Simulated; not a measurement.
Values are calculated unless marked as measured or tabulated.
Cm76+, configuration [Ar] 3d1 7p1 (not the ground configuration).

Level of theory: scalar-relativistic Kohn-Sham, PBE, spin-polarised, spherical densities, finite nucleus; open shells are filled with parallel spins first (spin-orbit coupling, left out, can overturn this in heavy ions); Fermi nuclear charge, rms radius 5.8153 fm (a radial shooting solver on a logarithmic mesh with Libxc functionals).

Energy parts (hartree):
| part | energy |
|---|---|
| total | -23959.0827 |
| kinetic | 29899.8240 |
| electron-nucleus | -55849.3525 |
| Hartree | 2250.5690 |
| exchange-correlation | -260.1233 |

Orbitals (lengths in bohr, moments of r in powers of bohr):
| orbital | occ. | eigenvalue (hartree) | <r^4> | <r^2> |
|---|---|---|---|---|
| 1s up | 1 | -4975.830 | 1.556e-07 | 0.0002317 |
| 1s down | 1 | -4975.815 | 1.556e-07 | 0.0002317 |
| 2s up | 1 | -1139.413 | 0.00002017 | 0.003393 |
| 2s down | 1 | -1139.131 | 0.00002015 | 0.003392 |
| 2p up | 3 | -976.6379 | 0.00001889 | 0.003086 |
| 2p down | 3 | -976.3874 | 0.00001887 | 0.003084 |
| 3s up | 1 | -443.1278 | 0.0005854 | 0.01989 |
| 3s down | 1 | -442.7476 | 0.0005861 | 0.01990 |
| 3p up | 3 | -396.7748 | 0.0006709 | 0.02097 |
| 3p down | 3 | -396.4057 | 0.0006719 | 0.02099 |
| 3d up | 1 | -365.4588 | 0.0004655 | 0.01676 |
| 3d down | 0 | -364.9928 | 0.0004666 | 0.01677 |
| 7p up | 1 | -65.19325 | 0.9291 | 0.8453 |

The highest occupied level is 7p up at -1774.0 eV. The configuration is held as typed, so some empty levels lie below it. The density falls to 0.001 e/bohr^3 at r = 1.53 bohr. The spin density at the nucleus is -115.3 e/bohr^3 (1s -29.1, 2s -311.6, 3s 225.3). The electron density at the nucleus is 9.597e+06 e/bohr^3 (large components only). Spin moment in Bohr magnetons: 2. Summed over all electrons, <r^2> = 1.054 bohr^2, which gives a Langevin (diamagnetic) susceptibility term of -0.834 x 10^-6 cm^3/mol.

The run behind this took 0.15 s of wall time on one thread (processor not recorded).
